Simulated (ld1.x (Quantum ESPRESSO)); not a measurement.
## Scattering properties, PAW potential for scandium

ld1.x (Quantum ESPRESSO) 7.5 input, shortened:

```
&input
   title='Sc', zed=21., rel=2, dft='PBESOL', iswitch=3,
   config='[Ar] 3d1 4s0 4p0', rel_dist='average'
 /
 &inputp
   pseudotype=3, lpaw=.true., tm=.true., lloc=-2, rcloc=2.18,
   nlcc=.true., new_core_ps=.true.,
   which_augfun='BESSEL', rmatch_augfun=2.12
 /
6
4S  1  0   0.00   0.00  2.38  2.82  0.0
4S  1  0   0.00  -0.80  2.38  2.82  0.0
4P  2  1   0.00   0.00  2.38  3.28  0.0
4P  2  1   0.00   1.15  2.38  3.28  0.0
3D  3  2   1.00   0.00  2.50  2.62  0.0
3D  3  2   0.00   3.45  2.50  2.62  0.0
 &test
   configts(1)='3d1 4s0 4p0'
 /
```

Open shells are filled in proportion to 2j + 1 (rel_dist='average').

The phase is arctan(r·u′/u) with u = r·R(r), unwrapped; energies in Ry, scanned from -3 to 5 Ry. A pole is an energy at which the radial function vanishes at the test radius. The pseudo phase is shifted by a multiple of π to meet the all-electron one at the reference energy, and phase errors are pseudo minus all-electron; the curves can meet again beyond the range given. Levels narrower than the energy grid can be missing from the lists of poles.

| channel | radius (bohr) | reference energy (Ry) | poles, all-electron | poles, pseudo | unbroken range about the reference energy with phases within 0.05 rad | phase error 1 Ry above the reference energy (rad) |
| --- | --- | --- | --- | --- | --- | --- |
| s | 3.53 | -1.15 | -0.40, 4.05 | -0.40, 1.38, 4.41 | below 0.9 | -0.000 |
| p1/2 | 3.53 | -0.85 | 0.21, 4.68 | 0.21, 3.64 | below 2.0 | -0.001 |
| p3/2 | 3.53 | -0.85 | 0.23, 4.71 | 0.23, 3.63 | below 2.0 | -0.001 |
| d3/2 | 3.53 | -1.31 | -1.24, 1.31 | -1.24, 1.47 | below -0.5 | +0.129 |
| d5/2 | 3.53 | -1.31 | -1.24, 1.32 | -1.24, 1.47 | below -0.5 | +0.127 |

The ghost test of this file was not conclusive.

Phases in the s channel:

| E (Ry) | all-electron | pseudo |
| --- | --- | --- |
| -3.00 | 1.342 | 1.342 |
| -2.52 | 1.292 | 1.292 |
| -2.04 | 1.188 | 1.188 |
| -1.56 | 0.793 | 0.793 |
| -1.08 | -1.060 | -1.060 |
| -0.60 | -1.505 | -1.505 |
| -0.12 | -1.637 | -1.637 |
| 0.36 | -1.736 | -1.740 |
| 0.84 | -1.881 | -1.925 |
| 1.32 | -2.328 | -4.534 |
| 1.80 | -3.932 | -5.559 |
| 2.28 | -4.438 | -7.337 |
| 2.76 | -4.577 | -7.644 |
| 3.24 | -4.645 | -7.745 |
| 3.72 | -4.688 | -7.801 |
| 4.20 | -4.723 | -7.840 |
| 4.68 | -4.754 | -7.873 |

Run time: the run behind this needed 1.1 s (wall time) on one thread (processor not recorded).
